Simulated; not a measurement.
Fm2+, configuration [Rn] 5f12.

All-electron calculation, Dirac Kohn-Sham, exchange-only PBE, spin-unpolarised, spherical densities, finite nucleus; open shells fill j = l - 1/2 first; Fermi nuclear charge, rms radius 5.89 fm (estimated from 0.836 A^(1/3) + 0.57 fm). Program: a radial shooting solver on a logarithmic mesh with Libxc functionals.

Energy parts (Ry):
part                    energy
total              -69748.3410
kinetic             89779.3617
electron-nucleus  -184028.1956
Hartree             25608.8691
exchange            -1108.3762

Orbitals (lengths in bohr, moments of r in powers of bohr; r(90%) holds 90 % of the orbital's charge):
\begin{tabular}{lrrrrr}
orbital & occ. & eigenvalue (Ry) & <1/r> & r(90%) & small-component weight \\ \hline
1s1/2 & 2 & -10447.97 & 143.4 & 0.0225 & 1.55e-01 \\
2s1/2 & 2 & -2016.759 & 37.02 & 0.0789 & 3.72e-02 \\
2p1/2 & 2 & -1953.571 & 37.10 & 0.0677 & 3.75e-02 \\
2p3/2 & 4 & -1523.871 & 25.12 & 0.0828 & 3.05e-02 \\
3s1/2 & 2 & -522.8567 & 13.32 & 0.192 & 1.29e-02 \\
3p1/2 & 2 & -493.2426 & 13.26 & 0.184 & 1.29e-02 \\
3p3/2 & 4 & -392.0939 & 10.07 & 0.212 & 1.08e-02 \\
3d3/2 & 4 & -345.3918 & 9.978 & 0.188 & 1.07e-02 \\
3d5/2 & 6 & -325.9536 & 9.396 & 0.196 & 1.03e-02 \\
4s1/2 & 2 & -140.0025 & 5.717 & 0.400 & 4.85e-03 \\
4p1/2 & 2 & -126.1644 & 5.614 & 0.400 & 4.75e-03 \\
4p3/2 & 4 & -98.70729 & 4.524 & 0.454 & 3.95e-03 \\
4d3/2 & 4 & -76.83037 & 4.351 & 0.456 & 3.74e-03 \\
4d5/2 & 6 & -71.95522 & 4.146 & 0.471 & 3.55e-03 \\
4f5/2 & 6 & -43.12303 & 3.908 & 0.464 & 3.21e-03 \\
4f7/2 & 8 & -41.76901 & 3.831 & 0.472 & 3.13e-03 \\
5s1/2 & 2 & -32.82080 & 2.596 & 0.800 & 1.68e-03 \\
5p1/2 & 2 & -27.09030 & 2.485 & 0.830 & 1.58e-03 \\
5p3/2 & 4 & -19.97952 & 2.067 & 0.946 & 1.28e-03 \\
5d3/2 & 4 & -11.58538 & 1.847 & 1.06 & 1.06e-03 \\
5d5/2 & 6 & -10.53460 & 1.764 & 1.10 & 9.91e-04 \\
6s1/2 & 2 & -5.35594 & 1.073 & 1.79 & 4.02e-04 \\
6p1/2 & 2 & -3.65870 & 0.9501 & 2.03 & 3.20e-04 \\
6p3/2 & 4 & -2.58318 & 0.7646 & 2.46 & 2.18e-04 \\
5f5/2 & 6 & -1.41607 & 1.229 & 1.77 & 5.20e-04 \\
5f7/2 & 6 & -1.27216 & 1.186 & 1.86 & 4.90e-04 \\
\end{tabular}

The highest occupied level is 5f7/2 at -17.309 eV. For comparison, the ionisation energy in NIST's Atomic Spectra Database is 23.2 eV (semi-empirical). In exact Kohn-Sham theory the highest level is minus the ionisation energy, but local and semilocal functionals leave it too shallow, through self-interaction and a potential that decays too fast; potentials with the right tail come closer. Summed over all electrons, <r^2> = 53.21 bohr^2, which gives a Langevin (diamagnetic) susceptibility term of -42.1 x 10^-6 cm^3/mol. The electron density at the nucleus is 1.218e+07 e/bohr^3. The density falls to 0.001 e/bohr^3 at r = 3.57 bohr.

Beside tabulated values, note that spin-unpolarised runs miss the spin-polarisation part of the exchange energy of open shells.

Time and hardware: the run behind this took 0.22 s (wall time) on one thread (processor not recorded).
